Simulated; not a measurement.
## Nudged elastic band run: BFGeH4S

Input:

```yaml
crystal:
  periodic: [false, false, false]
  atoms:
    - { symbol: F, position_ang: [-1.732362, -1.295883, 0.491194] }
    - { symbol: B, position_ang: [-0.819852, -0.458056, 0.981143] }
    - { symbol: Ge, position_ang: [0.109592, 0.901101, -0.263979] }
    - { symbol: S, position_ang: [1.748554, -0.620458, -0.761897] }
    - { symbol: H, position_ang: [-0.442342, -0.624161, 2.129536] }
    - { symbol: H, position_ang: [-0.560661, 1.400957, -1.572805] }
    - { symbol: H, position_ang: [0.886074, 2.052522, 0.420624] }
    - { symbol: H, position_ang: [0.903097, -1.413022, -1.479816] }
basis:
  gaussian: { orbitals: def2-SVP }
hamiltonian:
  xc: pbe
  dispersion: d4
neb:
  order_check: false
  images: 5
  f_tol: 0.05
  max_iterations: 60
  final_atoms:
    - { symbol: F, position_ang: [-0.82551467, -0.43473339, 2.22010917] }
    - { symbol: B, position_ang: [-0.88175976, -0.49516751, 0.89386285] }
    - { symbol: Ge, position_ang: [0.1093667, 0.88972491, -0.28005969] }
    - { symbol: S, position_ang: [1.83163409, -0.54291356, -0.73345216] }
    - { symbol: H, position_ang: [-1.41346331, -1.4726004, 0.38737521] }
    - { symbol: H, position_ang: [-0.55073621, 1.35746047, -1.60622454] }
    - { symbol: H, position_ang: [0.79932788, 2.08411772, 0.42451283] }
    - { symbol: H, position_ang: [1.02324529, -1.44288824, -1.36212367] }
  initial_path:
    images:
      - { positions_ang: [[-1.732362, -1.295883, 0.491194], [-0.819852, -0.458056, 0.981143], [0.109592, 0.901101, -0.263979], [1.748554, -0.620458, -0.761897], [-0.442342, -0.624161, 2.129536], [-0.560661, 1.400957, -1.572805], [0.886074, 2.052522, 0.420624], [0.903097, -1.413022, -1.479816]] }
      - { positions_ang: [[-1.89427296, -1.13022694, 0.55841824], [-0.83237073, -0.44575907, 0.99301717], [0.13765516, 0.8372739, -0.26732915], [1.85124964, -0.55621029, -0.82834279], [-0.41517243, -0.68644712, 2.08433161], [-0.5927484, 1.30674608, -1.54023663], [0.83489772, 2.03511593, 0.43833452], [1.00286199, -1.41749248, -1.49419296]] }
      - { positions_ang: [[-2.05618392, -0.96457089, 0.62564247], [-0.84488946, -0.43346215, 1.00489134], [0.16571832, 0.7734468, -0.27067931], [1.95394529, -0.49196259, -0.89478859], [-0.38800286, -0.74873325, 2.03912722], [-0.6248358, 1.21253517, -1.50766826], [0.78372145, 2.01770985, 0.45604504], [1.10262699, -1.42196295, -1.50856992]] }
      - { positions_ang: [[-2.21809489, -0.79891483, 0.69286671], [-0.8574082, -0.42116522, 1.01676551], [0.19378148, 0.7096197, -0.27402946], [2.05664093, -0.42771488, -0.96123438], [-0.36083329, -0.81101937, 1.99392283], [-0.65692319, 1.11832425, -1.47509989], [0.73254517, 2.00030378, 0.47375556], [1.20239198, -1.42643343, -1.52294688]] }
      - { positions_ang: [[-1.75390148, -0.67752102, 1.20194753], [-0.86552538, -0.44583265, 0.97579796], [0.16564322, 0.76965477, -0.27603954], [1.98163865, -0.46611444, -0.88530698], [-0.71170997, -1.03154638, 1.45840696], [-0.62152753, 1.19803632, -1.51880811], [0.75480608, 2.02824176, 0.45734132], [1.14267642, -1.43191837, -1.46933914]] }
      - { positions_ang: [[-1.28970808, -0.5561272, 1.71102835], [-0.87364257, -0.47050008, 0.9348304], [0.13750496, 0.82968984, -0.27804962], [1.90663637, -0.504514, -0.80937957], [-1.06258664, -1.25207339, 0.92289108], [-0.58613187, 1.27774839, -1.56251633], [0.77706698, 2.05617974, 0.44092707], [1.08296085, -1.4374033, -1.4157314]] }
      - { positions_ang: [[-0.82551467, -0.43473339, 2.22010917], [-0.88175976, -0.49516751, 0.89386285], [0.1093667, 0.88972491, -0.28005969], [1.83163409, -0.54291356, -0.73345216], [-1.41346331, -1.4726004, 0.38737521], [-0.55073621, 1.35746047, -1.60622454], [0.79932788, 2.08411772, 0.42451283], [1.02324529, -1.44288824, -1.36212367]] }
```

Run as:

```bash
$ dft run input.yaml --threads 2 --pin off --max-ram 3072MiB --backend cpu --events-out ev --progress --plain --runs-dir out
```

Output, in part (warnings, iteration lines, the closing report on the highest movable image, with atoms numbered from 0):

```
NEB end point (image 0): max|allowed force component| = 7.577e-3 eV/Å (the criterion of neb.relax_end_points is 1.000e-2)
NEB end point (image 6): max|allowed force component| = 5.903e-3 eV/Å (the criterion of neb.relax_end_points is 1.000e-2)
NEB iter   1: max|band force component| = 7.687e1 eV/Å  barrier→ = 21.3419 eV  barrier← = 21.3462 eV  Δτ_max = 0.2000 Å  (178 SCF iters)
NEB iter   2: max|band force component| = 2.333e1 eV/Å  barrier→ = 8.8311 eV  barrier← = 8.8354 eV  Δτ_max = 0.1992 Å  (145 SCF iters)
NEB iter   3: max|band force component| = 1.402e1 eV/Å  barrier→ = 4.6510 eV  barrier← = 4.6553 eV  Δτ_max = 0.1988 Å  (147 SCF iters)
NEB iter   4: max|band force component| = 6.168e0 eV/Å  barrier→ = 2.0461 eV  barrier← = 2.0504 eV  Δτ_max = 0.1955 Å  (150 SCF iters)
NEB iter   5: max|band force component| = 2.798e0 eV/Å  barrier→ = 0.9284 eV  barrier← = 0.9326 eV  Δτ_max = 0.1974 Å  (144 SCF iters)
NEB iter   6: max|band force component| = 1.857e0 eV/Å  barrier→ = 0.3619 eV  barrier← = 0.3661 eV  Δτ_max = 0.1387 Å  (148 SCF iters)
NEB iter   7: max|band force component| = 1.759e0 eV/Å  barrier→ = 0.1881 eV  barrier← = 0.1923 eV  Δτ_max = 0.0844 Å  (133 SCF iters)
NEB iter   8: max|band force component| = 1.451e0 eV/Å  barrier→ = 0.1266 eV  barrier← = 0.1309 eV  Δτ_max = 0.1732 Å  (128 SCF iters)
NEB iter   9: max|band force component| = 6.693e-1 eV/Å  barrier→ = 0.1249 eV  barrier← = 0.1291 eV  Δτ_max = 0.1996 Å  (130 SCF iters)
NEB iter  10: max|band force component| = 8.348e-1 eV/Å  barrier→ = 0.1059 eV  barrier← = 0.1101 eV  Δτ_max = 0.0999 Å  (138 SCF iters)
NEB iter  11: max|band force component| = 4.237e-1 eV/Å  barrier→ = 0.0517 eV  barrier← = 0.0559 eV  CI = image 3  Δτ_max = 0.0539 Å  (137 SCF iters)
NEB iter  12: max|band force component| = 2.629e-1 eV/Å  barrier→ = 0.0502 eV  barrier← = 0.0544 eV  CI = image 3  Δτ_max = 0.0616 Å  (127 SCF iters)
NEB iter  13: max|band force component| = 1.107e0 eV/Å  barrier→ = 0.1008 eV  barrier← = 0.1050 eV  CI = image 4  Δτ_max = 0.0302 Å  (128 SCF iters)
NEB iter  14: max|band force component| = 7.230e-1 eV/Å  barrier→ = 0.0694 eV  barrier← = 0.0737 eV  CI = image 4  Δτ_max = 0.0564 Å  (126 SCF iters)
NEB iter  15: max|band force component| = 3.228e-1 eV/Å  barrier→ = 0.0495 eV  barrier← = 0.0538 eV  CI = image 3  Δτ_max = 0.0568 Å  (130 SCF iters)
NEB iter  16: max|band force component| = 1.452e-1 eV/Å  barrier→ = 0.0495 eV  barrier← = 0.0538 eV  CI = image 3  Δτ_max = 0.0154 Å  (128 SCF iters)
NEB iter  17: max|band force component| = 2.327e-2 eV/Å  barrier→ = 0.0495 eV  barrier← = 0.0537 eV  CI = image 3  Δτ_max = 0.0000 Å  (245 SCF iters)
Total energy: -70783.18679365 eV, -2601.2341360994 hartree
Atom 0 at    -2.198671    -0.234210     1.220824 Å, force    -0.001600     0.000434    -0.000212 eV/Å
Atom 1 at    -0.925809    -0.507675     0.957697 Å, force    -0.006112     0.005390    -0.000957 eV/Å
Atom 2 at     0.143647     0.730038    -0.346492 Å, force     0.000413    -0.004168     0.001583 eV/Å
Atom 3 at     2.080679    -0.269095    -0.940125 Å, force    -0.000070     0.001280     0.003125 eV/Å
Atom 4 at    -0.436506    -1.487562     1.499026 Å, force     0.007471    -0.001370     0.000589 eV/Å
Atom 5 at    -0.677212     1.147056    -1.603803 Å, force     0.001224    -0.000087    -0.000372 eV/Å
Atom 6 at     0.612433     2.036102     0.353510 Å, force    -0.000123    -0.001182    -0.000318 eV/Å
Atom 7 at     1.493540    -1.471654    -1.196638 Å, force    -0.001202    -0.000299    -0.003438 eV/Å
Dipole moment:    -0.240456    -0.119162     0.075234 e Å
```

The forces met the threshold. A vibrational analysis at the climbing image gives one clearly imaginary mode, 42i cm⁻¹: a first-order saddle point.

Final band (atoms are numbered from 1 in the order of the input):

| image | path coordinate (Å) | energy (kJ/mol) | dihedral F1–B2–Ge3–H7 (°) |
| --- | --- | --- | --- |
| 0 | 0.00 | 0.0 | 166 |
| 1 | 0.71 | 1.9 | 138 |
| 2 | 1.42 | 4.0 | 108 |
| 3 | 2.13 | 4.8 | 79 |
| 4 | 2.90 | 4.3 | 50 |
| 5 | 3.67 | 1.9 | 19 |
| 6 | 4.44 | -0.4 | -6 |

Time of the run: 2.2 min on 2 threads of Arm Neoverse V1, on a shared host, peak memory 0.15 GiB.
